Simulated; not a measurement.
Born–Oppenheimer molecular dynamics of C2H9BO (13 atoms, charge 0, multiplicity 1). It starts from a rough guess of a transition structure, not a stationary point.

The calculation used an electronic-structure code, UKS r2SCANh/6-31G*.

```yaml
ensemble: NVE (velocity Verlet)
time_step: 0.5 fs
steps_asked: 150
starting_velocities_drawn_for: 300 K
seed: 682539
```

First frame:

```xyz
13
Properties=species:S:1:pos:R:3
B -0.154 0.026 -0.162
H -0.869 0.503 -1.408
C 1.038 1.006 0.224
C -1.164 -0.544 0.922
H -0.349 -0.310 -1.604
O 0.400 -1.268 -1.199
H 0.658 1.944 0.626
H 1.667 0.569 0.998
H 1.685 1.259 -0.615
H -1.700 0.254 1.429
H -0.634 -1.106 1.688
H -1.902 -1.214 0.489
H 1.325 -1.117 -1.389
```

**Question.** How far do the bonds stretch over the last three quarters of this one trajectory? (Pairs bonded in most of those frames.)

**Answer.** 
```tsv
bond	mean (Å)	spread (Å)	shortest	longest
B1–H2	1.214	0.072	1.11	1.32
B1–C3	1.591	0.020	1.55	1.62
B1–C4	1.590	0.030	1.52	1.62
C3–H7	1.112	0.050	1.03	1.19
C3–H8	1.101	0.024	1.06	1.15
C3–H9	1.098	0.022	1.07	1.14
C4–H10	1.105	0.023	1.06	1.15
C4–H11	1.103	0.036	1.05	1.16
C4–H12	1.098	0.032	1.05	1.15
H5–O6	0.985	0.052	0.91	1.06
O6–H13	0.968	0.011	0.94	0.99
```

Mean temperature of the second half: 530 K. The conserved energy stayed within 0.41 meV per atom of its start (net change 0.14 meV per atom), so the integration is sound. The kinetic energy rose, since the run started high on the potential surface and went downhill. It ends in pieces (C2H7B + H2O), so much of that is their flight and rotation, not heat. A run of 0.075 ps of so small a system gives no equilibrium averages. The orbitals stay closed-shell, which can raise the energy where a bond breaks towards radicals; this wasn't checked here.

The run took 17 min on 2 threads of Arm Neoverse N1, on a shared host, peak memory 0.26 GiB.
